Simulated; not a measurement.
Problem. These are the eigenvalues of the occupied orbitals of an atom or ion with whole-number occupations (hartree). All-electron calculation, Dirac Kohn-Sham, BP86, spin-unpolarised, spherical densities, point nucleus. Program: a radial shooting solver on a logarithmic mesh with Libxc functionals.

| orbital | eigenvalue |
|---|---|
| 1s1/2 | -4642.793 |
| 2s1/2 | -906.5715 |
| 2p1/2 | -876.1482 |
| 2p3/2 | -710.6250 |
| 3s1/2 | -256.8726 |
| 3p1/2 | -243.1171 |
| 3p3/2 | -204.5212 |
| 3d3/2 | -183.1844 |
| 3d5/2 | -175.4875 |
| 4s1/2 | -91.24052 |
| 4p1/2 | -84.97532 |
| 4p3/2 | -74.52130 |
| 4d3/2 | -64.67215 |
| 4d5/2 | -62.73811 |
| 4f5/2 | -49.81827 |
| 4f7/2 | -49.28307 |
| 5p1/2 | -40.81742 |
| 5p3/2 | -37.44976 |

Which element is it, and in what charge state? The configuration may be excited. Open shells, if any, are shared by 2j + 1.

Solution. Z = 95, americium, charge +32: Am32+ in [Kr] 4d10 4f14 5p3. The list shows which subshells hold electrons but not how many an open one holds; the 1s level, -4642.8 hartree, gives Z - s = 96.4 by -(Z - s)^2/2, which with screening and relativity narrows Z to a few neighbours, and the depths of the outer levels then fix element, charge and occupations together.

The calculation behind this needed 0.16 s of wall time on one thread (processor not recorded).
